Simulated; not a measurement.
Q: These are the eigenvalues of the occupied orbitals of an atom or ion with whole-number occupations (hartree). All-electron calculation, non-relativistic Kohn-Sham, r2SCAN, spin-polarised, spherical densities, point nucleus; meta-GGA in the generalised Kohn-Sham scheme. Program: a radial shooting solver on a logarithmic mesh with Libxc functionals.

orbital  eigenvalue
1s up     -3210.563
1s down   -3210.562
2s up     -548.8683
2s down   -548.8682
2p up     -529.3816
2p down   -529.3808
3s up     -134.5586
3s down   -134.5583
3p up     -125.2016
3p down   -125.2011
3d up     -107.7587
3d down   -107.7581
4s up     -32.08034
4s down   -32.07934
4p up     -27.85356
4p down   -27.85239
4d up     -20.03413
4d down   -20.03283
4f up      -9.37116
4f down    -9.36975
5s up      -6.37470
5s down    -6.37179
5p up      -4.85508
5p down    -4.85248
5d up      -2.29086
5d down    -2.28677
6s up      -0.96861
6s down    -0.93731
6p up      -0.60950
6p down    -0.57921

Which element is it, and in what charge state? The configuration may be excited. Open shells, if any, are filled with parallel spins first.

A: Z = 86, radon, charge +1: Rn+ in [Hg] 6p5. The list shows which subshells hold electrons but not how many an open one holds; the 1s level, -3210.6 hartree, gives Z - s = 80.1 by -(Z - s)^2/2, which with screening narrows Z to a few neighbours, and the depths of the outer levels then fix element, charge and occupations together.

Time and hardware: the calculation behind this needed 0.28 s on one thread (processor not recorded).
